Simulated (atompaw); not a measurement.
Pseudopotential generation for Fr (Z = 87): PAW (atompaw), LDA (PW92), scalar-relativistic.

| Property | Result |
| --- | --- |
| Element | francium |
| Generator | atompaw 4.2.0.5 |
| Type | PAW |
| Functional | LDA (PW92) |
| Relativity | scalar-relativistic |
| Frozen core | [Rn] |
| Valence charge | 1 |
| Reference configuration | 6d0 7s0.75 7p0.25 |
| Partial waves | 7s (bound): rc 3.00 bohr; 7s channel at 0.7 Ry: rc 3.00 bohr; 7p (bound): rc 3.00 bohr; 7p channel at 1.55 Ry: rc 3.00 bohr; 6d (bound, empty): rc 3.00 bohr; 6d channel at 1.85 Ry: rc 3.00 bohr; 5f channel at 0.3 Ry: rc 3.00 bohr |
| Local potential | troulliermartins scheme with l = 4 at 0 Ry, radius 2.00 bohr |
| Core correction | smooth core density matched at 1.55 bohr |
| Augmentation charge | besselshape compensation charge, radius 3.00 bohr; PAW radius 3.00 bohr; waves and projectors: custom rrkj gramschmidtortho |

All-electron outer shells of the reference configuration (LDA (PW92), scalar-relativistic, ld1.x):

| shell | level (eV) | outermost node (bohr) | outermost maximum (bohr) |
| --- | --- | --- | --- |
| 6s | -29.09 | 0.88 | 1.58 |
| 6p | -12.72 | 1.01 | 1.93 |
| 7s | -2.55 | 2.11 | 4.47 |
| 7p | -0.86 | 2.79 | 6.92 |
| 6d | -0.55 | 1.29 | 4.14 |

Q: Does this generation succeed?

A: No. atompaw 4.2.0.5 stopped with "atompaw: The overlap operator has at least one negative eigenvalue!": the overlap operator built from these waves and projectors is not positive definite.

Time and hardware: the atompaw run behind this lasted 12 s of wall time on one thread (processor not recorded).
